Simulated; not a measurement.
An input meant for Nb(NH)Cl3 (NbNCl₃H) (charge 0, singlet).

```yaml
crystal:
  periodic: [false, false, false]
  atoms:
    - {symbol: Nb, position_ang: [-0.005292, -0.002469, -0.410368]}
    - {symbol: N, position_ang: [0.016872, 0.007884, 1.308694]}
    - {symbol: H, position_ang: [0.029957, 0.013992, 2.325253]}
    - {symbol: Cl, position_ang: [2.179243, -0.001845, -1.102800]}
    - {symbol: Cl, position_ang: [-1.114541, 1.890629, -1.071763]}
    - {symbol: Cl, position_ang: [-1.106240, -1.908180, -1.049016]}
basis:
  gaussian: {orbitals: def2-SVPD}
hamiltonian: {xc: {name: HF}}
correlation: {method: mp2, frozen_orbitals: {Nb: 0}}
```

```sh
$ dft run in.yaml --threads 4 --pin off --events-out ev --progress --plain --max-ram 3916MiB
```

It prints (some lines left out):

```
Functional definition: HF
Error: "frozen_orbitals" has no count for N
```

(1) What is wrong with this run?

## Answers

(1) Frozen orbitals are typed for one element alone, and the program wants a count for each (the count typed has to fit that element's core, too). The input was rejected before any iteration.

The calculation behind this (6 atoms in its input) lasted 0.05 s of wall time on 4 threads of Arm Neoverse V1. The host was shared, and the program was a development build.
